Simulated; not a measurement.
# An elementary step

Start structure (C₃H₁₂InNSi, singlet), relaxed at PBE0-D4/def2-TZVP:

```json
{"atom": "In1", "x (Å)": "-0.9442", "y (Å)": "0.2978", "z (Å)": "0.0391"}
{"atom": "Si2", "x (Å)": "-0.9203", "y (Å)": "2.7595", "z (Å)": "0.7495"}
{"atom": "N3", "x (Å)": "0.9156", "y (Å)": "-0.5033", "z (Å)": "-0.1070"}
{"atom": "C4", "x (Å)": "1.1633", "y (Å)": "-1.8686", "z (Å)": "-0.4804"}
{"atom": "C5", "x (Å)": "2.1288", "y (Å)": "0.2201", "z (Å)": "0.1541"}
{"atom": "H6", "x (Å)": "2.7080", "y (Å)": "-0.2295", "z (Å)": "0.9769"}
{"atom": "C7", "x (Å)": "-2.4895", "y (Å)": "-1.1208", "z (Å)": "-0.4340"}
{"atom": "H8", "x (Å)": "-0.4291", "y (Å)": "2.9030", "z (Å)": "2.1493"}
{"atom": "H9", "x (Å)": "-0.0171", "y (Å)": "3.5613", "z (Å)": "-0.1233"}
{"atom": "H10", "x (Å)": "-2.2748", "y (Å)": "3.3746", "z (Å)": "0.6836"}
{"atom": "H11", "x (Å)": "1.6996", "y (Å)": "-2.4202", "z (Å)": "0.3089"}
{"atom": "H12", "x (Å)": "0.2280", "y (Å)": "-2.3995", "z (Å)": "-0.6749"}
{"atom": "H13", "x (Å)": "1.7807", "y (Å)": "-1.9403", "z (Å)": "-1.3905"}
{"atom": "H14", "x (Å)": "2.7926", "y (Å)": "0.2412", "z (Å)": "-0.7253"}
{"atom": "H15", "x (Å)": "1.9180", "y (Å)": "1.2569", "z (Å)": "0.4299"}
{"atom": "H16", "x (Å)": "-3.4784", "y (Å)": "-0.6685", "z (Å)": "-0.3651"}
{"atom": "H17", "x (Å)": "-2.3434", "y (Å)": "-1.4990", "z (Å)": "-1.4478"}
{"atom": "H18", "x (Å)": "-2.4379", "y (Å)": "-1.9647", "z (Å)": "0.2568"}
```

The step: C₃H₁₂InNSi ([CH3][N]([CH3])[In]([CH3])[SiH3]) → CH₃In ([CH3][In]) + C₂H₅N (C=NC) + SiH₄; bonds formed: Si2–H6; bonds broken: In1–Si2, In1–N3, C5–H6. Computed with an electronic-structure code (basis: def2-TZVPP and def2-QZVPP); correlated methods freeze the cores. Filled d shells of the heavier atoms are correlated. Core potentials replace the inner electrons of the atoms past krypton. The def2 sets are not built for correlating such inner shells, so the correlated values are less sure here. Extrapolation: Hartree–Fock as exp(−7.88 √X), correlation as X^−2.97. Energies below are by CCSD(T) at an estimated basis limit (MP2 extrapolated from triple and quadruple zeta, plus CCSD(T) − MP2 in triple zeta).

(1) What are the electronic barrier and the energy of the step, from the start structure to the end structure? (An estimate is asked for; the value comes from the calculation.)

T1 diagnostic: at most 0.018.

Results:

(1) Computed: Barrier 2.162 eV; step energy 1.031 eV (uphill); reverse barrier, their difference, 1.131 eV. Barrier and step energy count from the start structure, the reverse barrier from the end structure.

The saddle point: One imaginary mode of 661i cm⁻¹.
```csv
pair,start (Å),saddle (Å),end (Å)
Si2–H6,4.71,1.65,1.49
In1–Si2,2.56,3.00,3.73
In1–N3,2.03,2.27,2.67
C5–H6,1.10,1.52,3.57
```

Zero-point energy (harmonic, PBE0-D4): ZPE is 3.831 eV at the start and 3.670 eV at the saddle, so the barrier goes from 2.162 to 2.001 eV.

Labels in which every atom is bracketed show which atoms are joined, not bond orders.

For scale, one of the runs: CCSD(T)/def2-TZVPP, 384 basis functions (an equivalent command: `dft run in.yaml --threads 3 --backend cuda`). Hardware: 3 CPU threads and a share of one NVIDIA H100, shared host. Wall time 73 s; peak host memory 1.7 GiB.
